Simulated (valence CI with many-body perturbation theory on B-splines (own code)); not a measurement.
Fl¹⁰⁰⁺: electric-dipole lines

Calculated by relativistic CI+MBPT: four valence electrons over a frozen Dirac-Fock core [Ne], radial functions for each j: 11 s, 11 p, 9 d, 7 f, 5 g, 2 h, 1 i, with the one-electron correlation potential Σ1, the two-electron term Σ2, the three-electron term Σ3, Breit, model QED; selected CI, second order for the rest (own B-spline code, finite nucleus).

The last digits are not significant, and no measured levels were compared; by estimate large intervals hold to a few tenths of a per cent, small ones and those within an open d or f shell to about a per cent. The start configuration was taken from a lighter ion of the sequence.

Lines 201 to 250 of 262 in falling wavelength, among levels below 607.14 Ry, chosen from the strongest by gf and those to the six lowest levels. Wavelengths and rates use the calculated energies. Electric multipoles are in the length gauge, E1 and E2 with the static RPA response of the core. Weak lines are less certain than strong ones. Lines between different terms over intervals too small for the method are left out, as are lines whose strength nearly cancels. The highest levels of a list are the least certain.

Levels are named by their leading jj configuration (3d3/2^4 stands for four electrons in 3d with j = 3/2), which in mixed levels can hold well under half, so a name can repeat and another be missing. Letters in brackets count levels of one name in rising energy.

| λ vac (nm) | Upper | Lower | A (s⁻¹) | S (a.u.) with core polarisation | S without |
| --- | --- | --- | --- | --- | --- |
| 0.2898 | (3s 3p1/2 3p3/2 3d5/2) J=1 [a] | (3s^2 3p1/2 3d3/2) J=2 | 2.02e+11 | 7.27e-06 | 7.34e-06 |
| 0.2893 | (3s 3p1/2 3p3/2 3d5/2) J=2 [a] | (3s 3p1/2^2 3p3/2) J=2 | 7.29e+11 | 4.35e-05 | 4.40e-05 |
| 0.2892 | (3s 3p1/2 3p3/2 3d5/2) J=2 [b] | (3s^2 3p1/2 3d3/2) J=2 | 8.06e+11 | 4.81e-05 | 4.86e-05 |
| 0.2891 | (3s 3p1/2 3p3/2 3d5/2) J=1 [a] | (3s 3p1/2^2 3p3/2) J=1 | 8.51e+11 | 3.05e-05 | 3.08e-05 |
| 0.2886 | (3s 3p1/2 3p3/2 3d5/2) J=3 [c] | (3s^2 3p1/2 3d3/2) J=2 | 4.22e+10 | 3.50e-06 | 3.54e-06 |
| 0.2885 | (3s 3p1/2 3p3/2 3d5/2) J=2 [b] | (3s 3p1/2^2 3p3/2) J=1 | 5.59e+11 | 3.31e-05 | 3.35e-05 |
| 0.2883 | (3s 3p1/2 3p3/2 3d5/2) J=3 [a] | (3s 3p1/2^2 3p3/2) J=2 | 3.09e+11 | 2.55e-05 | 2.58e-05 |
| 0.2881 | (3s 3p1/2 3p3/2 3d5/2) J=1 [b] | (3s^2 3p1/2 3d3/2) J=2 | 1.48e+09 | 5.25e-08 | 5.37e-08 |
| 0.2874 | (3s 3p1/2 3p3/2 3d5/2) J=1 [b] | (3s 3p1/2^2 3p3/2) J=1 | 2.17e+11 | 7.63e-06 | 7.72e-06 |
| 0.2872 | (3s^2 3p3/2 3d5/2) J=2 | (3s^2 3p1/2 3p3/2) J=2 | 3.47e+11 | 2.03e-05 | 2.05e-05 |
| 0.2871 | (3s 3p1/2 3p3/2 3d5/2) J=3 [b] | (3s 3p1/2^2 3p3/2) J=2 | 4.15e+09 | 3.39e-07 | 3.44e-07 |
| 0.2867 | (3s 3p1/2 3p3/2 3d5/2) J=2 [c] | (3s^2 3p1/2 3d3/2) J=2 | 3.32e+10 | 1.93e-06 | 1.95e-06 |
| 0.2866 | (3s 3p1/2 3p3/2 3d5/2) J=1 [a] | (3s 3p1/2^2 3p3/2) J=2 | 1.77e+10 | 6.16e-07 | 6.24e-07 |
| 0.2865 | (3s 3p1/2 3p3/2 3d5/2) J=3 [d] | (3s^2 3p1/2 3d3/2) J=2 | 1.29e+09 | 1.05e-07 | 1.05e-07 |
| 0.2865 | (3s 3p1/2 3p3/2 3d5/2) J=1 [c] | (3s^2 3p1/2 3d3/2) J=2 | 7.35e+10 | 2.56e-06 | 2.58e-06 |
| 0.2864 | (3s^2 3p3/2 3d5/2) J=2 | (3s^2 3p1/2 3p3/2) J=1 | 1.06e+10 | 6.13e-07 | 6.21e-07 |
| 0.2860 | (3s 3p1/2 3p3/2 3d5/2) J=2 [b] | (3s 3p1/2^2 3p3/2) J=2 | 8.19e+11 | 4.73e-05 | 4.78e-05 |
| 0.2860 | (3s 3p1/2 3p3/2 3d5/2) J=2 [c] | (3s 3p1/2^2 3p3/2) J=1 | 3.19e+11 | 1.84e-05 | 1.86e-05 |
| 0.2858 | (3s 3p1/2 3p3/2 3d5/2) J=1 [c] | (3s 3p1/2^2 3p3/2) J=1 | 8.19e+10 | 2.83e-06 | 2.86e-06 |
| 0.2856 | (3s 3p1/2 3p3/2 3d5/2) J=0 | (3s 3p1/2^2 3p3/2) J=1 | 3.48e+12 | 4.01e-05 | 4.05e-05 |
| 0.2854 | (3s 3p1/2 3p3/2 3d5/2) J=3 [c] | (3s 3p1/2^2 3p3/2) J=2 | 1.41e+12 | 1.13e-04 | 1.14e-04 |
| 0.2853 | (3s 3p1/2 3p3/2 3d5/2) J=2 [d] | (3s^2 3p1/2 3d3/2) J=2 | 1.21e+10 | 6.96e-07 | 7.04e-07 |
| 0.2852 | (3s^2 3p3/2 3d5/2) J=3 | (3s^2 3p1/2 3p3/2) J=2 | 1.18e+10 | 9.42e-07 | 9.47e-07 |
| 0.2849 | (3s 3p1/2 3p3/2 3d5/2) J=1 [b] | (3s 3p1/2^2 3p3/2) J=2 | 6.07e+11 | 2.08e-05 | 2.10e-05 |
| 0.2846 | (3s 3p1/2 3p3/2 3d5/2) J=2 [d] | (3s 3p1/2^2 3p3/2) J=1 | 2.91e+11 | 1.66e-05 | 1.68e-05 |
| 0.2842 | (3s 3p1/2 3d3/2^2) J=2 [a] | (3s^2 3p1/2 3p3/2) J=2 | 4.40e+09 | 2.49e-07 | 2.54e-07 |
| 0.2838 | (3s^2 3p3/2 3d5/2) J=1 | (3s^2 3p1/2 3p3/2) J=2 | 5.41e+11 | 1.83e-05 | 1.85e-05 |
| 0.2836 | (3s 3p1/2 3p3/2 3d5/2) J=2 [c] | (3s 3p1/2^2 3p3/2) J=2 | 1.07e+11 | 6.02e-06 | 6.10e-06 |
| 0.2834 | (3s 3p1/2 3p3/2 3d5/2) J=3 [d] | (3s 3p1/2^2 3p3/2) J=2 | 1.37e+10 | 1.08e-06 | 1.09e-06 |
| 0.2834 | (3s 3p1/2 3p3/2 3d5/2) J=1 [c] | (3s 3p1/2^2 3p3/2) J=2 | 2.19e+10 | 7.38e-07 | 7.43e-07 |
| 0.2833 | (3s 3p1/2 3d3/2^2) J=2 [a] | (3s^2 3p1/2 3p3/2) J=1 | 8.77e+10 | 4.93e-06 | 4.99e-06 |
| 0.2830 | (3s^2 3p3/2 3d5/2) J=1 | (3s^2 3p1/2 3p3/2) J=1 | 3.14e+10 | 1.05e-06 | 1.06e-06 |
| 0.2823 | (3s^2 3d3/2 3d5/2) J=3 | (3s^2 3p1/2 3d3/2) J=2 | 6.63e+08 | 5.15e-08 | 5.13e-08 |
| 0.2822 | (3s 3p1/2 3p3/2 3d5/2) J=2 [d] | (3s 3p1/2^2 3p3/2) J=2 | 5.11e+11 | 2.83e-05 | 2.86e-05 |
| 0.2816 | (3s 3p1/2 3d3/2^2) J=3 | (3s^2 3p1/2 3p3/2) J=2 | 2.82e+11 | 2.17e-05 | 2.20e-05 |
| 0.2814 | (3p1/2^2 3p3/2 3d3/2) J=2 | (3s^2 3p1/2 3p3/2) J=2 | 3.01e+10 | 1.65e-06 | 1.68e-06 |
| 0.2813 | (3s^2 3d3/2 3d5/2) J=2 | (3s^2 3p1/2 3d3/2) J=2 | 6.93e+10 | 3.81e-06 | 3.85e-06 |
| 0.2811 | (3p1/2^2 3p3/2 3d3/2) J=0 | (3s^2 3p1/2 3p3/2) J=1 | 8.43e+10 | 9.24e-07 | 9.40e-07 |
| 0.2810 | (3p1/2^2 3p3/2 3d3/2) J=1 | (3s^2 3p1/2 3p3/2) J=2 | 9.31e+09 | 3.06e-07 | 3.12e-07 |
| 0.2809 | (3p1/2^2 3d3/2^2) J=2 | (3s^2 3p1/2 3d3/2) J=2 | 1.29e+11 | 7.06e-06 | 7.16e-06 |
| 0.2808 | (3s^2 3d3/2 3d5/2) J=1 | (3s^2 3p1/2 3d3/2) J=2 | 1.36e+10 | 4.46e-07 | 4.50e-07 |
| 0.2807 | (3s^2 3d3/2 3d5/2) J=2 | (3s 3p1/2^2 3p3/2) J=1 | 5.01e+10 | 2.74e-06 | 2.76e-06 |
| 0.2806 | (3p1/2^2 3p3/2 3d3/2) J=2 | (3s^2 3p1/2 3p3/2) J=1 | 5.10e+10 | 2.78e-06 | 2.82e-06 |
| 0.2802 | (3p1/2^2 3d3/2^2) J=2 | (3s 3p1/2^2 3p3/2) J=1 | 2.52e+11 | 1.37e-05 | 1.39e-05 |
| 0.2802 | (3p1/2^2 3p3/2 3d3/2) J=1 | (3s^2 3p1/2 3p3/2) J=1 | 6.93e+10 | 2.26e-06 | 2.29e-06 |
| 0.2801 | (3s^2 3d3/2 3d5/2) J=1 | (3s 3p1/2^2 3p3/2) J=1 | 7.93e+09 | 2.58e-07 | 2.61e-07 |
| 0.2796 | (3p1/2^2 3p3/2 3d3/2) J=3 | (3s^2 3p1/2 3p3/2) J=2 | 3.74e+09 | 2.82e-07 | 2.82e-07 |
| 0.2793 | (3s^2 3d3/2 3d5/2) J=3 | (3s 3p1/2^2 3p3/2) J=2 | 1.80e+11 | 1.36e-05 | 1.37e-05 |
| 0.2783 | (3s^2 3d3/2 3d5/2) J=2 | (3s 3p1/2^2 3p3/2) J=2 | 1.02e+09 | 5.44e-08 | 5.55e-08 |
| 0.2779 | (3p1/2^2 3d3/2^2) J=2 | (3s 3p1/2^2 3p3/2) J=2 | 8.66e+09 | 4.59e-07 | 4.62e-07 |

The calculation behind this took 3.3 min of wall time on one thread of Arm Neoverse V2. The host was shared with other jobs.
